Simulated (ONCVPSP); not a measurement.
**Scattering properties, ONCV potential for indium**

indium (In), optimised norm-conserving Vanderbilt (ONCV), made with ONCVPSP 4.0.1 (PBEsol, fully relativistic). Core [Ar] 3d10, reference 4s2 4p6 4d10 (charge +3). Waves: 4s: rc 1.00 bohr, ncon 3, nbas 7, qcut 5.6 1/bohr, 1 projector; 4p: rc 1.15 bohr, ncon 3, nbas 8, qcut 12.2 1/bohr, 2 projectors, debl 3 Ha; 4d: rc 1.70 bohr, ncon 3, nbas 7, qcut 9.9 1/bohr, 1 projector. Local part: polynomial inside 0.70 bohr (lpopt 5, dvloc0 3 Ha). Core correction: none.

Open shells are filled in proportion to 2j + 1.

In the p channel the program set the typed energies aside and used -3.879, 0.250 Ha (j = l + 1/2; the other j can differ).

The phase is arctan(r·R′/R) of the radial function R(r), unwrapped; energies in Ha, scanned from -7 to 5 Ha. A pole is an energy at which the radial function vanishes at the test radius. The pseudo phase is shifted by a multiple of π to meet the all-electron one at the reference energy, and phase errors are pseudo minus all-electron; the curves can meet again beyond the range given. Levels narrower than the energy grid can be missing from the lists of poles.

```tsv
channel	radius (bohr)	reference energy (Ha)	poles, all-electron	poles, pseudo	unbroken range about the reference energy with phases within 0.05 rad	phase error 1 Ha above the reference energy (rad)
s	1.02	-5.48	-1.24	-0.99	above -6.6	+0.003
p3/2	1.17	-3.88	-1.34	-1.34	the whole range	-0.000
p1/2	1.17	-4.12	-1.84	-1.84	the whole range	-0.000
d5/2	1.72	-1.75	-1.20	-1.19	below 1.0	+0.002
d3/2	1.72	-1.78	-1.25	-1.25	below 0.9	+0.002
```

Note: ghosts flagged at negative energy: s at -207.3 eV; no localised positive-energy state flagged. A true bound ghost makes a file unfit for plane-wave use.

Phases in the d3/2 channel:

```
E (Ha)  all-electron  pseudo
 -6.96         1.359   1.359
 -6.32         1.342   1.342
 -5.68         1.320   1.320
 -5.04         1.290   1.290
 -4.40         1.246   1.247
 -3.76         1.174   1.175
 -3.12         1.019   1.020
 -2.48         0.418   0.421
 -1.84        -1.177  -1.177
 -1.20        -1.588  -1.587
 -0.56        -1.762  -1.759
  0.08        -1.935  -1.926
  0.72        -2.245  -2.214
  1.36        -3.054  -2.946
  2.00        -3.982  -3.906
  2.64        -4.335  -4.299
  3.28        -4.486  -4.463
  3.92        -4.570  -4.553
  4.56        -4.626  -4.611
```

The ONCVPSP run behind this took 5.7 s of wall time on one thread (processor not recorded).
